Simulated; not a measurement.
No33+, configuration [Xe] 4f14 5d1.

Calculated with a radial shooting solver on a logarithmic mesh with Libxc functionals: non-relativistic Kohn-Sham, TPSS, spin-polarised, spherical densities, point nucleus; open shells are filled with parallel spins first (spin-orbit coupling, left out, can overturn this in heavy ions); meta-GGA in the generalised Kohn-Sham scheme; relativity is left out, which matters for an element this heavy.

Energy parts (hartree):
total: -32309.2207
kinetic: 32304.8769
electron-nucleus: -74007.8383
Hartree: 9866.7523
exchange-correlation: -473.0116

Orbitals (lengths in bohr, moments of r in powers of bohr; <r^-3> diverges for s and p1/2; r(max) is where P^2 peaks):
orbital  occ.  eigenvalue (hartree)  <r^-3>  <1/r>       <r^4>    r(max)
1s up       1             -4613.647       -  101.5   2.160e-07  0.009839
1s down     1             -4613.647       -  101.5   2.160e-07  0.009839
2s up       1             -847.6841       -  24.17  0.00003320   0.05307
2s down     1             -847.6674       -  24.17  0.00003320   0.05307
2p up       3             -823.9699   38830  24.21  0.00002047   0.04103
2p down     3             -823.9573   38830  24.21  0.00002047   0.04103
3s up       1             -247.8586       -  9.624    0.001027    0.1424
3s down     1             -247.8525       -  9.624    0.001027    0.1424
3p up       3             -236.0621    9020  9.592   0.0008812    0.1331
3p down     3             -236.0559    9020  9.592   0.0008811    0.1331
3d up       5             -214.1497    1661  9.553   0.0005490    0.1033
3d down     5             -214.1382    1661  9.553   0.0005490    0.1033
4s up       1             -91.51704       -  4.493     0.01769    0.3049
4s down     1             -91.51002       -  4.492     0.01768    0.3049
4p up       3             -85.84594    2504  4.424     0.01768    0.3006
4p down     3             -85.83666    2504  4.424     0.01766    0.3006
4d up       5             -75.27714   432.1  4.296     0.01705    0.2864
4d down     5             -75.26289   432.1  4.297     0.01704    0.2864
4f up       7             -60.58139   119.4  4.110     0.01423    0.2369
4f down     7             -60.56547   119.4  4.111     0.01420    0.2369
5s up       1             -44.55616       -  2.353      0.1989    0.5859
5s down     1             -44.46951       -  2.354      0.1990    0.5857
5p up       3             -42.00133   822.5  2.296      0.2143    0.5933
5p down     3             -41.91494   823.4  2.297      0.2144    0.5932
5d up       1             -37.35688   136.3  2.183      0.2474    0.6065
5d down     0             -37.27226   136.4  2.184      0.2478    0.6064

The highest occupied level is 5d up at -1016.5 eV. The density falls to 0.001 e/bohr^3 at r = 1.39 bohr. Summed over all electrons, <r^2> = 7.245 bohr^2, which gives a Langevin (diamagnetic) susceptibility term of -5.74 x 10^-6 cm^3/mol. Virial ratio -V/T = 2.00013.

Time and hardware: the calculation behind this needed 0.26 s on one thread (processor not recorded).
